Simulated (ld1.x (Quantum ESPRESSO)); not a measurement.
Pseudopotential generation for Ra: TM, PBE, scalar-relativistic.

ld1.x (Quantum ESPRESSO) 7.5 input, shortened:

```
&input
   title='Ra', zed=88., rel=1, dft='PBE', iswitch=3,
   config='[Rn] 6d0 7s2 7p0'
 /
 &inputp
   pseudotype=2, tm=.true., lloc=1,
   nlcc=.false.
 /
3
6S  1  0   2.00   0.00  2.45  2.45  0.0
6D  3  2   0.00   0.00  4.20  4.20  0.0
6P  2  1   6.00   0.00  3.15  3.15  0.0
 &test
   configts(1)='6s2 6p6 6d0 7s2 7p0'
 /
```

Occupied shells without a wave of their own: 7s. They enter only through the test configuration that unscreens the potential.

All-electron outer shells of the reference configuration (PBE, scalar-relativistic, ld1.x):

```csv
shell,level (eV),outermost node (bohr),outermost maximum (bohr)
5p,-159.62,0.43,0.77
5d,-69.20,0.46,0.88
6s,-34.97,0.86,1.53
6p,-16.58,0.98,1.84
7s,-3.28,2.00,4.10
6d,-1.31,1.22,3.03
7p,-1.01,2.56,5.74
```

(1) Does the potential have ghost states?

Answers

(1) No extra level below or beside the all-electron valence levels (s, d, p, f tested).

Its largest configuration-test error is -6583 meV (6s2 6p6 6d0 7s0 7p0), which is poor. 3 of 7 tests not solved or not reliable. Not counted: 6s1 6p6 6d0 7s2 7p0 (solver errors, printed error -21.1 eV); 6s2 6p6 6d0 7s0 7p1 (solver errors, printed error -8.3 eV); 6s2 6p5 6d0 7s2 7p0 (solver errors, printed error -20.4 eV).

Timing: the calculation behind this needed 3.8 s (wall time) on one thread (processor not recorded).
